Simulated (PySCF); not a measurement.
Compound: BMe2(OEt), C₄H₁₁BO.
Cartesian coordinates in Å at the PBE0-D3(BJ)/def2-SVP level; atoms count from 1:
```xyz
17
C4H11BO angstrom
B      0.7381    0.5836    0.2226
C      2.1555    0.7951    0.8742
H      2.5890    1.7526    0.5366
H      2.8625   -0.0142    0.6431
H      2.0629    0.8839    1.9705
C     -0.4319    1.6369    0.3991
H     -1.3567    1.1698    0.7775
H     -0.6943    2.0940   -0.5715
H     -0.1613    2.4534    1.0835
O      0.5760   -0.5465   -0.5146
C     -0.6181   -0.9230   -1.1600
C     -1.3944   -1.9242   -0.3322
H     -1.2418   -0.0409   -1.3844
H     -0.3340   -1.3725   -2.1257
H     -2.2921   -2.2610   -0.8727
H     -0.7728   -2.8043   -0.1099
H     -1.7152   -1.4835    0.6242
```

A calculation gives these core lines: B 1s: 195.91 eV; C 1s: 289.70 (area 2), 290.80 (area 1), 292.18 (area 1) eV; O 1s: 538.16 eV.

Computed, not measured: delta-SCF UKS SCAN, pcX-2 on the ionised atom, pcseg-1 elsewhere, spin-free X2C in PySCF. One conformer (not necessarily the lowest) at the PBE0-D3(BJ)/def2-SVP geometry, without solvent, vibrations or thermal averaging.

Question: Which carbon gives which C 1s line?

Answer: 289.70 eV: C2/C6 (carbon bonded to B and 3 H); 290.80 eV: C12 (carbon bonded to C and 3 H); 292.18 eV: C11 (carbon bonded to C, O and 2 H). The listed C 1s values span 2.48 eV, from C2/C6 (bonded to 3 H and B) to C11 (bonded to O, C and 2 H).

Bonded neighbours of each site: B1: O and 2 C; C2/C6: 3 H and B; O10: C and B; C11: O, C and 2 H; C12: C and 3 H.

Question: What is the C 1s shift of C12 against C11?

Answer: 290.80 − 292.18 = -1.38 eV, or -133 kJ/mol.

One atom of each set of topologically equivalent atoms was ionised and stands for the set; in this conformer not all members are related by symmetry, and their own values weren't computed.

Run time: the PySCF run behind this (17 atoms in its input) took 49 s on one thread of Arm Neoverse V1, with a peak memory of 0.7 GiB. The host was shared with other jobs.
